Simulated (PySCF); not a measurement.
H8N2OSi2. Atoms are numbered in the order given.

```xyz
13

N     -1.4764     1.5556    -1.6635
Si    -1.3991     0.0245    -0.8370
N     -0.4215    -0.1026     0.6251
Si     1.1170    -0.8908     0.8784
O      2.4187     0.1591     1.0884
H     -2.0960     2.2865    -1.3058
H     -0.6292     1.9708    -2.0592
H     -0.7947    -0.9772    -1.7757
H     -2.8293    -0.2762    -0.4856
H     -0.7910     0.3944     1.4447
H      1.3076    -1.7802    -0.3199
H      1.1118    -1.6596     2.1635
H      2.6056     0.7262     0.3200
```

The structure is a stationary point at PBE-D3(BJ)/def2-SVP. The structure was generated by enumeration, and PubChem lists no compound with its InChIKey, so it may never have been made. Other conformers were not sampled.

The numbers are results of HF/def2-TZVP (PySCF), not measurements.

ESP charges are fitted to the potential on shells at 1.4 to 2.0 van der Waals radii. Atomic charges (e):

```json
[
 {"atom": "N1", "Mulliken": "-0.74", "Löwdin": "-0.31", "meta-Löwdin": "-0.78", "ESP fit": "-1.17"},
 {"atom": "Si2", "Mulliken": "0.63", "Löwdin": "0.17", "meta-Löwdin": "1.00", "ESP fit": "0.95"},
 {"atom": "N3", "Mulliken": "-0.73", "Löwdin": "-0.26", "meta-Löwdin": "-0.89", "ESP fit": "-1.09"},
 {"atom": "Si4", "Mulliken": "0.69", "Löwdin": "0.17", "meta-Löwdin": "1.11", "ESP fit": "0.88"},
 {"atom": "O5", "Mulliken": "-0.66", "Löwdin": "-0.21", "meta-Löwdin": "-0.81", "ESP fit": "-0.76"},
 {"atom": "H6", "Mulliken": "0.25", "Löwdin": "0.16", "meta-Löwdin": "0.23", "ESP fit": "0.42"},
 {"atom": "H7", "Mulliken": "0.24", "Löwdin": "0.15", "meta-Löwdin": "0.22", "ESP fit": "0.43"},
 {"atom": "H8", "Mulliken": "-0.06", "Löwdin": "-0.05", "meta-Löwdin": "-0.16", "ESP fit": "-0.13"},
 {"atom": "H9", "Mulliken": "-0.07", "Löwdin": "-0.06", "meta-Löwdin": "-0.16", "ESP fit": "-0.16"},
 {"atom": "H10", "Mulliken": "0.24", "Löwdin": "0.18", "meta-Löwdin": "0.23", "ESP fit": "0.46"},
 {"atom": "H11", "Mulliken": "-0.07", "Löwdin": "-0.06", "meta-Löwdin": "-0.17", "ESP fit": "-0.16"},
 {"atom": "H12", "Mulliken": "-0.07", "Löwdin": "-0.06", "meta-Löwdin": "-0.16", "ESP fit": "-0.13"},
 {"atom": "H13", "Mulliken": "0.34", "Löwdin": "0.18", "meta-Löwdin": "0.34", "ESP fit": "0.46"}
]
```

Q: Give the Mayer and Wiberg (Löwdin basis) orders of the bonds. (The exact figures need the calculation; the answer reports its results.)

A: 
```tsv
bond	Mayer	Wiberg
N1–Si2	1.08	1.50
Si2–N3	1.01	1.36
N3–Si4	1.06	1.40
Si4–O5	1.05	1.58
N1–H6	0.92	0.96
N1–H7	0.92	0.96
Si2–H8	0.98	0.92
Si2–H9	0.98	0.93
N3–H10	0.90	0.89
Si4–H11	0.97	0.93
Si4–H12	0.98	0.94
O5–H13	0.87	1.02
```
